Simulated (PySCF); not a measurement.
PySCF input file for 3,6-dihydro-2H-pyran (C5H8O), SMILES C1=CCOCC1, CAM-B3LYP/def2-TZVP. Geometry: B3LYP-D3(BJ)/def2-SVP. Other conformers were not sampled.

```python
import numpy as np
from pyscf import gto, scf, dft, lo
from pyscf.data import radii
from pyscf.prop.polarizability import rks as pol

mol = gto.M(
    atom='''
    C     0.14225157    1.41232756   -0.30205289
    C     1.24808265    0.66639880   -0.20132963
    C     1.18610465   -0.81789798    0.04006440
    O    -0.11189176   -1.35233595   -0.08562455
    C    -1.10130881   -0.56263380    0.54274707
    C    -1.22497577    0.80299163   -0.13321639
    H     0.21590229    2.48569761   -0.50399784
    H     2.24309381    1.11507719   -0.28859911
    H     1.61198039   -1.04817275    1.04354716
    H     1.81613777   -1.34930326   -0.69356301
    H    -2.04188246   -1.12986680    0.48164999
    H    -0.85911385   -0.42251074    1.61711050
    H    -1.87284926    1.46444466    0.46821437
    H    -1.71906023    0.69620426   -1.11664109
    ''',
    basis='def2-TZVP',
    charge=0,
    spin=0,
    max_memory=1600,
    verbose=4,
)
mf = dft.RKS(mol, xc='cam-b3lyp').density_fit(auxbasis='def2-universal-jkfit')
mf.grids.level = 3
mf.conv_tol = 1e-10
mf.max_cycle = 100
mf.kernel()
mf.analyze()

# [left out here: the lines that compute and print the populations, bond orders and multipoles]
```

Log of the run:

```
PySCF version 2.14.0

[INPUT] verbose = 4
[INPUT] num. atoms = 14
[INPUT] num. electrons = 46
[INPUT] charge = 0
[INPUT] spin (= nelec alpha-beta = 2S) = 0
[INPUT] symmetry False subgroup None
[INPUT] Mole.unit = angstrom
[INPUT] Symbol           X                Y                Z      unit          X                Y                Z       unit  Magmom
[INPUT]  1 C      0.142251570000   1.412327560000  -0.302052890000 AA    0.268816508089   2.668912286575  -0.570797237233 Bohr   0.0
[INPUT]  2 C      1.248082650000   0.666398800000  -0.201329630000 AA    2.358534389321   1.259311221739  -0.380457861460 Bohr   0.0
[INPUT]  3 C      1.186104650000  -0.817897980000   0.040064400000 AA    2.241412943573  -1.545603180035   0.075710743345 Bohr   0.0
[INPUT]  4 O     -0.111891760000  -1.352335950000  -0.085624550000 AA   -0.211444781996  -2.555544573904  -0.161806949039 Bohr   0.0
[INPUT]  5 C     -1.101308810000  -0.562633800000   0.542747070000 AA   -2.081172029471  -1.063223790423   1.025643317210 Bohr   0.0
[INPUT]  6 C     -1.224975770000   0.802991630000  -0.133216390000 AA   -2.314868714528   1.517434261018  -0.251742492403 Bohr   0.0
[INPUT]  7 H      0.215902290000   2.485697610000  -0.503997840000 AA    0.407996197766   4.697287711386  -0.952417884972 Bohr   0.0
[INPUT]  8 H      2.243093810000   1.115077190000  -0.288599110000 AA    4.238832972607   2.107190496850  -0.545373277693 Bohr   0.0
[INPUT]  9 H      1.611980390000  -1.048172750000   1.043547160000 AA    3.046201455270  -1.980759428732   1.972018330468 Bohr   0.0
[INPUT] 10 H      1.816137770000  -1.349303260000  -0.693563010000 AA    3.432002989778  -2.549813620383  -1.310644139029 Bohr   0.0
[INPUT] 11 H     -2.041882460000  -1.129866800000   0.481649990000 AA   -3.858598627953  -2.135138809239   0.910186569000 Bohr   0.0
[INPUT] 12 H     -0.859113850000  -0.422510740000   1.617110500000 AA   -1.623489886321  -0.798429583287   3.055895958158 Bohr   0.0
[...]
MO #232 energy= 22.5514049171186   occ= 0
MO #233 energy= 22.861325474857    occ= 0
MO #234 energy= 44.1603741003432   occ= 0
 ** Mulliken pop on meta-lowdin orthogonal AOs  **
 ** Mulliken pop  **
pop of  0 C 1s            1.99989
pop of  0 C 2s            0.98514
pop of  0 C 3s            0.00315
pop of  0 C 4s            0.00036
pop of  0 C 5s            0.00008
pop of  0 C 2px           1.01880
pop of  0 C 2py           1.08611
pop of  0 C 2pz           1.00883
pop of  0 C 3px           0.00471
pop of  0 C 3py           0.00348
pop of  0 C 3pz           0.00504
pop of  0 C 4px           0.00062
pop of  0 C 4py           0.00069
pop of  0 C 4pz           0.00068
pop of  0 C 3dxy          0.00180
pop of  0 C 3dyz          0.00054
pop of  0 C 3dz^2         0.00172
pop of  0 C 3dxz          0.00106
pop of  0 C 3dx2-y2       0.00073
pop of  0 C 4dxy          0.00020
pop of  0 C 4dyz          0.00007
pop of  0 C 4dz^2         0.00006
pop of  0 C 4dxz          0.00009
pop of  0 C 4dx2-y2       0.00073
pop of  0 C 4f-3          0.00087
pop of  0 C 4f-2          0.00005
pop of  0 C 4f-1          0.00041
pop of  0 C 4f+0          0.00028
pop of  0 C 4f+1          0.00037
pop of  0 C 4f+2          0.00010
pop of  0 C 4f+3          0.00012
pop of  1 C 1s            1.99989
pop of  1 C 2s            0.98928
pop of  1 C 3s            0.00326
pop of  1 C 4s            0.00036
pop of  1 C 5s            0.00008
pop of  1 C 2px           1.09628
pop of  1 C 2py           1.02033
pop of  1 C 2pz           1.01180
pop of  1 C 3px           0.00374
pop of  1 C 3py           0.00459
pop of  1 C 3pz           0.00493
pop of  1 C 4px           0.00083
pop of  1 C 4py           0.00047
pop of  1 C 4pz           0.00066
pop of  1 C 3dxy          0.00136
pop of  1 C 3dyz          0.00070
pop of  1 C 3dz^2         0.00184
pop of  1 C 3dxz          0.00090
pop of  1 C 3dx2-y2       0.00133
pop of  1 C 4dxy          0.00050
pop of  1 C 4dyz          0.00012
pop of  1 C 4dz^2         0.00005
pop of  1 C 4dxz          0.00012
pop of  1 C 4dx2-y2       0.00046
pop of  1 C 4f-3          0.00092
pop of  1 C 4f-2          0.00010
pop of  1 C 4f-1          0.00038
pop of  1 C 4f+0          0.00026
pop of  1 C 4f+1          0.00052
pop of  1 C 4f+2          0.00006
pop of  1 C 4f+3          0.00019
pop of  2 C 1s            1.99989
pop of  2 C 2s            0.98203
pop of  2 C 3s            0.00338
pop of  2 C 4s            0.00067
pop of  2 C 5s            0.00006
pop of  2 C 2px           0.84239
pop of  2 C 2py           1.00967
pop of  2 C 2pz           1.12068
pop of  2 C 3px           0.00590
pop of  2 C 3py           0.00591
pop of  2 C 3pz           0.00353
pop of  2 C 4px           0.00058
pop of  2 C 4py           0.00039
pop of  2 C 4pz           0.00024
pop of  2 C 3dxy          0.00167
pop of  2 C 3dyz          0.00122
pop of  2 C 3dz^2         0.00191
pop of  2 C 3dxz          0.00334
pop of  2 C 3dx2-y2       0.00294
pop of  2 C 4dxy          0.00058
pop of  2 C 4dyz          0.00016
pop of  2 C 4dz^2         0.00016
pop of  2 C 4dxz          0.00014
pop of  2 C 4dx2-y2       0.00008
pop of  2 C 4f-3          0.00057
pop of  2 C 4f-2          0.00010
pop of  2 C 4f-1          0.00028
pop of  2 C 4f+0          0.00030
pop of  2 C 4f+1          0.00073
pop of  2 C 4f+2          0.00009
pop of  2 C 4f+3          0.00017
pop of  3 O 1s            1.99994
pop of  3 O 2s            1.61240
pop of  3 O 3s            0.00501
pop of  3 O 4s            0.00044
pop of  3 O 5s            0.00003
pop of  3 O 2px           1.25476
pop of  3 O 2py           1.70345
pop of  3 O 2pz           1.80369
pop of  3 O 3px           0.00492
pop of  3 O 3py           0.00495
pop of  3 O 3pz           0.00659
pop of  3 O 4px           0.00009
pop of  3 O 4py           0.00019
pop of  3 O 4pz           0.00020
pop of  3 O 3dxy          0.00269
pop of  3 O 3dyz          0.00259
pop of  3 O 3dz^2         0.00180
pop of  3 O 3dxz          0.00092
pop of  3 O 3dx2-y2       0.00119
pop of  3 O 4dxy          0.00011
pop of  3 O 4dyz          0.00018
pop of  3 O 4dz^2         0.00012
pop of  3 O 4dxz          0.00008
pop of  3 O 4dx2-y2       0.00005
pop of  3 O 4f-3          0.00023
pop of  3 O 4f-2          0.00008
pop of  3 O 4f-1          0.00006
pop of  3 O 4f+0          0.00014
pop of  3 O 4f+1          0.00014
pop of  3 O 4f+2          0.00007
pop of  3 O 4f+3          0.00008
pop of  4 C 1s            1.99989
pop of  4 C 2s            0.98858
pop of  4 C 3s            0.00324
pop of  4 C 4s            0.00057
pop of  4 C 5s            0.00005
pop of  4 C 2px           0.96755
pop of  4 C 2py           0.96223
pop of  4 C 2pz           1.03126
pop of  4 C 3px           0.00385
pop of  4 C 3py           0.00588
pop of  4 C 3pz           0.00434
pop of  4 C 4px           0.00050
pop of  4 C 4py           0.00030
pop of  4 C 4pz           0.00040
pop of  4 C 3dxy          0.00200
pop of  4 C 3dyz          0.00151
pop of  4 C 3dz^2         0.00244
pop of  4 C 3dxz          0.00244
pop of  4 C 3dx2-y2       0.00215
pop of  4 C 4dxy          0.00048
pop of  4 C 4dyz          0.00017
pop of  4 C 4dz^2         0.00029
pop of  4 C 4dxz          0.00012
pop of  4 C 4dx2-y2       0.00021
pop of  4 C 4f-3          0.00065
pop of  4 C 4f-2          0.00016
pop of  4 C 4f-1          0.00015
pop of  4 C 4f+0          0.00073
pop of  4 C 4f+1          0.00027
pop of  4 C 4f+2          0.00005
pop of  4 C 4f+3          0.00007
pop of  5 C 1s            1.99989
pop of  5 C 2s            0.99844
pop of  5 C 3s            0.00216
pop of  5 C 4s            0.00063
pop of  5 C 5s            0.00003
pop of  5 C 2px           1.05005
pop of  5 C 2py           1.03770
pop of  5 C 2pz           1.10148
pop of  5 C 3px           0.00316
pop of  5 C 3py           0.00330
pop of  5 C 3pz           0.00228
pop of  5 C 4px           0.00047
pop of  5 C 4py           0.00037
pop of  5 C 4pz           0.00023
pop of  5 C 3dxy          0.00087
pop of  5 C 3dyz          0.00108
pop of  5 C 3dz^2         0.00117
pop of  5 C 3dxz          0.00119
pop of  5 C 3dx2-y2       0.00088
pop of  5 C 4dxy          0.00041
pop of  5 C 4dyz          0.00025
pop of  5 C 4dz^2         0.00018
pop of  5 C 4dxz          0.00018
pop of  5 C 4dx2-y2       0.00030
pop of  5 C 4f-3          0.00042
pop of  5 C 4f-2          0.00037
pop of  5 C 4f-1          0.00005
pop of  5 C 4f+0          0.00035
pop of  5 C 4f+1          0.00053
pop of  5 C 4f+2          0.00028
pop of  5 C 4f+3          0.00012
pop of  6 H 1s            0.87984
pop of  6 H 2s            0.00442
pop of  6 H 3s            0.00246
pop of  6 H 2px           0.00009
pop of  6 H 2py           0.00075
pop of  6 H 2pz           0.00020
pop of  7 H 1s            0.87742
pop of  7 H 2s            0.00446
pop of  7 H 3s            0.00244
pop of  7 H 2px           0.00062
pop of  7 H 2py           0.00024
pop of  7 H 2pz           0.00018
pop of  8 H 1s            0.89966
pop of  8 H 2s            0.00399
pop of  8 H 3s            0.00250
pop of  8 H 2px           0.00023
pop of  8 H 2py           0.00025
pop of  8 H 2pz           0.00080
pop of  9 H 1s            0.86914
pop of  9 H 2s            0.00455
pop of  9 H 3s            0.00259
pop of  9 H 2px           0.00031
pop of  9 H 2py           0.00036
pop of  9 H 2pz           0.00041
pop of  10 H 1s           0.87677
pop of  10 H 2s           0.00452
pop of  10 H 3s           0.00254
pop of  10 H 2px          0.00059
pop of  10 H 2py          0.00036
pop of  10 H 2pz          0.00007
pop of  11 H 1s           0.90993
pop of  11 H 2s           0.00384
pop of  11 H 3s           0.00241
pop of  11 H 2px          0.00021
pop of  11 H 2py          0.00010
pop of  11 H 2pz          0.00090
pop of  12 H 1s           0.88427
pop of  12 H 2s           0.00358
pop of  12 H 3s           0.00220
pop of  12 H 2px          0.00032
pop of  12 H 2py          0.00035
pop of  12 H 2pz          0.00021
pop of  13 H 1s           0.88031
pop of  13 H 2s           0.00395
pop of  13 H 3s           0.00234
pop of  13 H 2px          0.00020
pop of  13 H 2py          0.00006
pop of  13 H 2pz          0.00062
 [note: PySCF takes these on meta-Lowdin orbitals]
 ** Mulliken atomic charges  **
charge of    0C =     -0.12677
charge of    1C =     -0.14631
charge of    2C =      0.01026
charge of    3O =     -0.40721
charge of    4C =      0.01744
charge of    5C =     -0.20884
charge of    6H =      0.11224
charge of    7H =      0.11463
charge of    8H =      0.09255
charge of    9H =      0.12265
charge of   10H =      0.11516
charge of   11H =      0.08261
charge of   12H =      0.10907
charge of   13H =      0.11253
Dipole moment(X, Y, Z, Debye):  0.07023,  1.15434,  0.53933
Mulliken charges [-0.1792 -0.1574 -0.0211 -0.31   -0.0675 -0.1364  0.1222  0.1203  0.0958
  0.1173  0.1172  0.0907  0.1023  0.1059] spin [0. 0. 0. 0. 0. 0. 0. 0. 0. 0. 0. 0. 0. 0.]
lowdin charges [-0.1752 -0.1818 -0.3164  0.1621 -0.3138 -0.2588  0.1403  0.1428  0.1262
  0.1367  0.1287  0.1229  0.1423  0.1441] spin [0. 0. 0. 0. 0. 0. 0. 0. 0. 0. 0. 0. 0. 0.]
meta_lowdin charges [-0.1268 -0.1463  0.0103 -0.4072  0.0174 -0.2088  0.1122  0.1146  0.0926
  0.1226  0.1152  0.0826  0.1091  0.1125] spin [0. 0. 0. 0. 0. 0. 0. 0. 0. 0. 0. 0. 0. 0.]
IAO charges [-0.1526 -0.1756 -0.0427 -0.4149 -0.0337 -0.2708  0.1414  0.1441  0.1188
  0.1523  0.1453  0.1092  0.1375  0.1415] spin [0. 0. 0. 0. 0. 0. 0. 0. 0. 0. 0. 0. 0. 0.]
bond order C1-C2: Mayer 1.905, Wiberg (Lowdin) 2.034
bond order C1-C3: Mayer 0.003, Wiberg (Lowdin) 0.216
bond order C2-C3: Mayer 0.966, Wiberg (Lowdin) 1.229
bond order C2-O4: Mayer -0.007, Wiberg (Lowdin) 0.105
bond order C3-O4: Mayer 1.018, Wiberg (Lowdin) 1.482
bond order C1-C5: Mayer 0.000, Wiberg (Lowdin) 0.148
bond order C3-C5: Mayer 0.022, Wiberg (Lowdin) 0.186
bond order O4-C5: Mayer 0.981, Wiberg (Lowdin) 1.467
bond order C1-C6: Mayer 0.971, Wiberg (Lowdin) 1.215
bond order C2-C6: Mayer -0.005, Wiberg (Lowdin) 0.214
bond order O4-C6: Mayer -0.013, Wiberg (Lowdin) 0.109
bond order C5-C6: Mayer 0.975, Wiberg (Lowdin) 1.219
bond order C1-H7: Mayer 0.964, Wiberg (Lowdin) 0.837
bond order C2-H7: Mayer 0.001, Wiberg (Lowdin) 0.114
bond order C1-H8: Mayer 0.002, Wiberg (Lowdin) 0.111
bond order C2-H8: Mayer 0.956, Wiberg (Lowdin) 0.834
bond order C3-H9: Mayer 0.977, Wiberg (Lowdin) 0.863
bond order C3-H10: Mayer 0.961, Wiberg (Lowdin) 0.864
bond order C5-H11: Mayer 0.972, Wiberg (Lowdin) 0.879
bond order C5-H12: Mayer 0.981, Wiberg (Lowdin) 0.869
bond order C6-H13: Mayer 0.964, Wiberg (Lowdin) 0.840
bond order C6-H14: Mayer 0.948, Wiberg (Lowdin) 0.838
dipole / D [0.0702 1.1543 0.5393] traceless quadrupole (Buckingham) / D A [[ 5.5285 -1.6562 -0.9454]
 [-1.6562 -3.4995 -1.3347]
 [-0.9454 -1.3347 -2.0289]]
ESP charges [-0.1684 -0.1935  0.1084 -0.3779  0.0773 -0.0012  0.1093  0.1123  0.0481
  0.0858  0.0552  0.0542  0.0242  0.0661]
Isotropic polarizability 60.5507142683
Polarizability anisotropy 19.1210819871
 [note: in bohr^3; PySCF forms this from the diagonal elements only, so it depends on the axes. The off-diagonal elements (xy -6.03, xz -0.55, yz -3.04) make the rotationally invariant anisotropy larger]
```

The calculation finished and met its thresholds.

Cost: roughly 120 core-seconds.
